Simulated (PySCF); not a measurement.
PySCF input:

```python
from pyscf import gto, scf, dft

mol = gto.M(
    atom='''
    F     0.53220193    0.61564674   -0.07009052
    H     0.09619833    0.17871984   -0.90952633
    H     0.26272477    0.23647941    0.86225648
    F    -0.09754500   -0.26290312    2.00853203
    H     0.23644486    0.05854649    2.82773869
    F    -0.46809945   -0.39142964   -1.93403716
    H    -0.29438533   -0.12557155   -2.82010798
    ''',
    basis='def2-tzvpd',
    charge=1,
    spin=0,
    verbose=4,
)

mf = scf.RHF(mol).density_fit(auxbasis='def2-universal-jkfit')
mf.conv_tol = 1e-9
mf.max_cycle = 100
mf.max_memory = 1500
mf.kernel()
if not mf.converged:
    mf = mf.newton()
    mf.kernel(mf.make_rdm1())
mf.analyze()
```

### Question
What final total energy does it print?

### Answer
-300.46555 Eh (HF/def2-TZVPD).

It need not be the lowest isomer of its formula.
